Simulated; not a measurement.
`CCCCCCCCO` + `CCC#N` → `CCCCCCCC#N` + `CCCO`  (formal exchange of groups at a C–C bond)

Gas-phase electronic energies from the program, PBE0-D4/def2-TZVP geometries. CCSD(T)/CBS adds triple-zeta CCSD(T) − MP2 to the extrapolated MP2 energy (def2 sets, frozen cores). One conformer a species, not always the lowest.

`CCCCCCCCO`:

```xyz
27

C    -1.421    2.317    1.255
C     0.012    2.824    1.269
C     1.077    1.756    1.493
C     1.117    0.650    0.435
C     0.331   -0.601    0.806
C     0.366   -1.696   -0.252
C    -0.386   -1.352   -1.529
C    -0.334   -2.449   -2.576
O    -0.964   -3.648   -2.172
H    -2.127    3.145    1.156
H    -1.601    1.635    0.420
H    -1.663    1.784    2.178
H     0.221    3.335    0.321
H     0.114    3.586    2.049
H     0.938    1.304    2.483
H     2.049    2.257    1.528
H     0.758    1.055   -0.518
H     2.156    0.351    0.258
H     0.741   -0.997    1.743
H    -0.712   -0.344    1.021
H     1.411   -1.929   -0.498
H    -0.062   -2.606    0.183
H     0.027   -0.443   -1.977
H    -1.435   -1.141   -1.291
H    -0.862   -2.130   -3.477
H     0.712   -2.638   -2.863
H    -0.463   -4.023   -1.445
```

`CCC#N`:

Cartesian coordinates in Å:
```
C -0.940 -0.068 0.393
C 0.302 0.432 -0.338
C 1.406 -0.514 -0.268
N 2.266 -1.273 -0.203
H -0.729 -0.236 1.450
H -1.739 0.670 0.313
H -1.293 -1.007 -0.036
H 0.644 1.381 0.083
H 0.083 0.616 -1.394
```

`CCCCCCCC#N`:

```xyz
24

C    -3.292   -2.136    0.280
C    -2.253   -1.113    0.705
C    -1.022   -1.112   -0.186
C     0.026   -0.094    0.232
C     1.249   -0.097   -0.671
C     2.368    0.834   -0.229
C     1.964    2.310   -0.272
C     3.062    3.192    0.087
N     3.944    3.870    0.375
H    -2.881   -3.149    0.304
H    -4.166   -2.117    0.934
H    -3.637   -1.946   -0.741
H    -1.948   -1.306    1.740
H    -2.699   -0.112    0.703
H    -1.324   -0.918   -1.222
H    -0.574   -2.114   -0.187
H     0.339   -0.297    1.264
H    -0.435    0.900    0.245
H     1.650   -1.115   -0.720
H     0.948    0.156   -1.696
H     3.242    0.693   -0.869
H     2.684    0.583    0.788
H     1.622    2.580   -1.277
H     1.134    2.509    0.410
```

`CCCO`:

Cartesian coordinates in Å:
```
C -0.107 0.412 1.464
C -0.017 -0.502 0.254
C 0.211 0.267 -1.033
O 0.353 -0.567 -2.163
H -0.927 1.129 1.361
H -0.278 -0.155 2.381
H 0.815 0.984 1.595
H -0.941 -1.087 0.162
H 0.798 -1.223 0.378
H -0.602 0.994 -1.180
H 1.141 0.837 -0.966
H -0.447 -1.090 -2.253
```

| species | HF/def2-QZVPP energy (Eh) |
| --- | --- |
| `CCCCCCCCO` | -388.44973 |
| `CCC#N` | -171.03502 |
| `CCCCCCCC#N` | -366.28621 |
| `CCCO` | -193.20697 |

(1) Work out ΔE.

Largest T1 diagnostic among the species: 0.012.

Results:

(1) ΔE = (-366.28621) + (-193.20697) − (-388.44973) − (-171.03502) = -0.00843 Eh = -22.1 kJ/mol. CCSD(T)/CBS gives -12.3 kJ/mol.

In def2-TZVPP, CCSD(T) changes the Hartree–Fock value by +10.5 kJ/mol (the triples alone add +1.4 kJ/mol) and MP2 changes it by +10.3 kJ/mol. The D4 term adds +6.5 kJ/mol with B3LYP and +4.0 kJ/mol with PBE0; it sums over pairs of atoms, weighted by their polarisabilities, and B3LYP, whose exchange is more repulsive, gets the larger term.

B3LYP here is the variant with VWN-RPA as its local correlation; programs differ in this.

Wall times of runs on species here (9 to 27 atoms): PBE0-D4/def2-TZVPP single point (4 runs), 1.6 to 16 s each on 2 to 5 threads, plus one NVIDIA H100 GPU for 2 of the runs; MP2/def2-QZVPP single point (4 runs), 11 to 24 s each on 2 to 5 threads, plus one NVIDIA H100 GPU for 2 of the runs; PBE0-D4/def2-TZVP relaxation (4 runs), 8.5 to 93 s each on 2 to 5 threads, plus one NVIDIA H100 GPU for 2 of the runs; CCSD(T)/def2-TZVPP single point (4 runs), 33 s to 1.8 min each on 2 to 5 threads, plus one NVIDIA H100 GPU for 2 of the runs; PBE0-D4/def2-TZVP vibrational analysis (2 runs), 55 s to 2.4 min each on 2 to 4 threads. They ran on AMD EPYC 7R13 or Arm Neoverse V1 (where recorded). Some hosts and some GPUs were shared, so the times are rough. The program was a development build.
